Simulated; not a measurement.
Reaction (substitution at a C–B bond): `CCB(C)O` + `OB(O)S` → `CCSB(O)O` + `CBO`

Isolated molecules relaxed with PBE0-D4/def2-TZVP; ΔE leaves out vibrations. CBS: MP2 limit from def2 TZ/QZ plus the TZ coupled-cluster correction, frozen cores. Functionals use def2-TZVPP. Each species was taken in one conformer, which may not be the lowest.

```tsv
level	ΔE (kJ/mol)
ωB97M-V	40.2
MP2/CBS(def2)	34.6
```

Problem. What does CCSD(T)/CBS give? (An estimate is asked.)

Solution. Computed: +38.0 kJ/mol. The listed levels differ from it by 2.2, -3.4 kJ/mol.

Largest T1 diagnostic among the species: 0.012.

CCSD(T)/CBS has its own doubt, a few kJ/mol and more with outer-core shells, so smaller differences from it don't rank the levels.

Wall times of runs on species here: PBE0-D4/def2-TZVP vibrational analysis (3 runs), 39 s to 3.1 min each. They ran on 2 to 4 threads of Arm Neoverse V2 (where recorded). Some shared hosts; development build.
